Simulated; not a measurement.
## Nudged elastic band run: CH$_{6}$ClNO$_{2}$Si

The input (input.yaml):

```yaml
crystal:
  periodic: [false, false, false]
  atoms:
    - { symbol: "N", position_ang: [-1.097533, -0.316516, -1.097925] }
    - { symbol: C, position_ang: [-0.14015, -0.47792, -0.048631] }
    - { symbol: O, position_ang: [0.839082, -1.45677, -0.384388] }
    - { symbol: O, position_ang: [-0.777351, -0.945919, 1.126786] }
    - { symbol: Si, position_ang: [0.811753, 1.172027, 0.30955] }
    - { symbol: Cl, position_ang: [-0.462045, 2.521243, 1.285987] }
    - { symbol: H, position_ang: [-0.656447, 0.042814, -1.953551] }
    - { symbol: H, position_ang: [-1.502841, -1.239577, -1.319077] }
    - { symbol: H, position_ang: [1.234965, -1.760667, 0.457472] }
    - { symbol: H, position_ang: [-1.44435, -0.270478, 1.364895] }
    - { symbol: H, position_ang: [1.946464, 0.862099, 1.241451] }
    - { symbol: H, position_ang: [1.325554, 1.814563, -0.948568] }
basis:
  gaussian: { orbitals: def2-SVP }
hamiltonian:
  xc: pbe
neb:
  order_check: false
  images: 9
  f_tol: 0.05
  max_iterations: 53
  initial_path: idpp
  final_atoms:
    - { symbol: "N", position_ang: [-0.73151616, -0.50251466, -1.33870108] }
    - { symbol: C, position_ang: [-0.22102168, -0.45454739, 0.00398359] }
    - { symbol: O, position_ang: [0.65862493, -1.52280466, 0.2581901] }
    - { symbol: O, position_ang: [-1.30245005, -0.57544903, 0.91764902] }
    - { symbol: Si, position_ang: [0.6840633, 1.24745351, 0.26094532] }
    - { symbol: Cl, position_ang: [1.79060851, 1.04646472, 2.03165406] }
    - { symbol: H, position_ang: [0.04101358, -0.49480826, -2.01774214] }
    - { symbol: H, position_ang: [-1.23065982, -1.39847812, -1.46129384] }
    - { symbol: H, position_ang: [1.01266353, -1.39942392, 1.16410913] }
    - { symbol: H, position_ang: [-1.98288873, 0.06332772, 0.62676706] }
    - { symbol: H, position_ang: [1.64579501, 1.55705214, -0.8526127] }
    - { symbol: H, position_ang: [-0.28713141, 2.37862696, 0.44105248] }
```

Run as:

```bash
$ dft run input.yaml --threads 2 --pin off --max-ram 3072MiB --backend cpu --events-out ev --progress --plain --runs-dir out
```

Output, in part (warnings, iteration lines, the closing report on the highest movable image, with atoms numbered from 0):

```
NEB end point (image 0): max|allowed force component| = 2.930e-3 eV/Å (the criterion of neb.relax_end_points is 1.000e-2)
NEB end point (image 10): max|allowed force component| = 1.232e-2 eV/Å (the criterion of neb.relax_end_points is 1.000e-2)
NEB iter   1: max|band force component| = 1.337e0 eV/Å  barrier→ = 0.3456 eV  barrier← = 0.3331 eV  Δτ_max = 0.1986 Å  (326 SCF iters)
NEB iter   2: max|band force component| = 3.125e-1 eV/Å  barrier→ = 0.2284 eV  barrier← = 0.2159 eV  CI = image 5  Δτ_max = 0.0741 Å  (264 SCF iters)
NEB iter   3: max|band force component| = 1.580e-1 eV/Å  barrier→ = 0.2021 eV  barrier← = 0.1896 eV  CI = image 5  Δτ_max = 0.0318 Å  (271 SCF iters)
NEB iter   4: max|band force component| = 5.561e-2 eV/Å  barrier→ = 0.1992 eV  barrier← = 0.1866 eV  CI = image 5  Δτ_max = 0.0851 Å  (279 SCF iters)
NEB iter   5: max|band force component| = 4.220e-2 eV/Å  barrier→ = 0.1968 eV  barrier← = 0.1843 eV  CI = image 5  Δτ_max = 0.0000 Å  (546 SCF iters)
Total energy: -27091.89275951 eV, -995.6086953676 hartree
Atom 0 at    -0.599447    -0.503054    -1.394384 Å, force    -0.010068    -0.018302     0.012282 eV/Å
Atom 1 at    -0.212645    -0.465105    -0.012543 Å, force     0.022379     0.036089    -0.019550 eV/Å
Atom 2 at     0.580041    -1.590731     0.319680 Å, force     0.037611    -0.027180    -0.006524 eV/Å
Atom 3 at    -1.360365    -0.551190     0.805314 Å, force    -0.002200    -0.009067     0.010482 eV/Å
Atom 4 at     0.812302     1.192689     0.307750 Å, force    -0.016414    -0.037407    -0.024922 eV/Å
Atom 5 at     0.094830     2.070084     2.061427 Å, force    -0.005635     0.022761     0.032136 eV/Å
Atom 6 at     0.208439    -0.378383    -2.018575 Å, force    -0.002129     0.002300     0.001522 eV/Å
Atom 7 at    -0.989923    -1.439722    -1.586867 Å, force    -0.000275     0.007975    -0.013661 eV/Å
Atom 8 at     0.579261    -1.669317     1.294460 Å, force    -0.023440     0.011885     0.008663 eV/Å
Atom 9 at    -1.945187     0.192628     0.563762 Å, force    -0.005348     0.008476     0.001816 eV/Å
Atom 10 at     2.272975     0.900153     0.502368 Å, force     0.004904    -0.003873     0.003197 eV/Å
Atom 11 at     0.636820     2.186847    -0.808392 Å, force     0.000614     0.006343    -0.005439 eV/Å
Dipole moment:     0.038335    -0.090676    -0.251694 e Å
```

The forces met the threshold. A vibrational analysis at the climbing image gives one clearly imaginary mode, 81i cm⁻¹: a first-order saddle point.

Final band (atoms are numbered from 1 in the order of the input):

| image | path coordinate (Å) | energy (eV) | dihedral O4–C2–Si5–H12 (°) |
| --- | --- | --- | --- |
| 0 | 0.00 | 0.000 | -171 |
| 1 | 0.52 | 0.017 | -157 |
| 2 | 1.03 | 0.066 | -144 |
| 3 | 1.55 | 0.128 | -131 |
| 4 | 2.07 | 0.178 | -118 |
| 5 | 2.58 | 0.197 | -106 |
| 6 | 3.08 | 0.181 | -94 |
| 7 | 3.58 | 0.137 | -82 |
| 8 | 4.08 | 0.081 | -69 |
| 9 | 4.58 | 0.032 | -56 |
| 10 | 5.08 | 0.013 | -43 |

The run took 2.6 min on 2 threads of Arm Neoverse V1, with other jobs on the host, peak memory 0.17 GiB.
